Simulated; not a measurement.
Task: Coherent X-ray form factor from a spherical all-electron density. Method: scalar-relativistic Kohn-Sham, LB94 model potential, spin-polarised, spherical densities, finite nucleus; Fermi nuclear charge, rms radius of each element as measured or else 0.836 A^(1/3) + 0.57 fm; computed with a radial shooting solver on a logarithmic mesh with Libxc functionals.

sin(theta)/lambda (1/angstrom),f0 (electrons)
0.05,55.936
0.1,55.744
0.15,55.427
0.2,54.988
0.25,54.430
0.3,53.760
0.4,52.108
0.5,50.093
0.6,47.788
0.8,42.616
1,37.204
1.25,30.866
1.5,25.572
2,18.610

The species is in the configuration that NIST lists as its ground one. Which atom or ion scatters so?

Result: The curium ion Cm40+, [Kr] 4d10 4f10. Extrapolating in s^2 from the first two rows gives f0(0) = 56.0, near the electron count 56; among species with that count, the fall with angle is slower the higher Z, and the table is that of Z = 96; from so few rows the species is fixed only to a neighbour or two.

The calculation behind this took 0.2 s of wall time on one thread (processor not recorded).
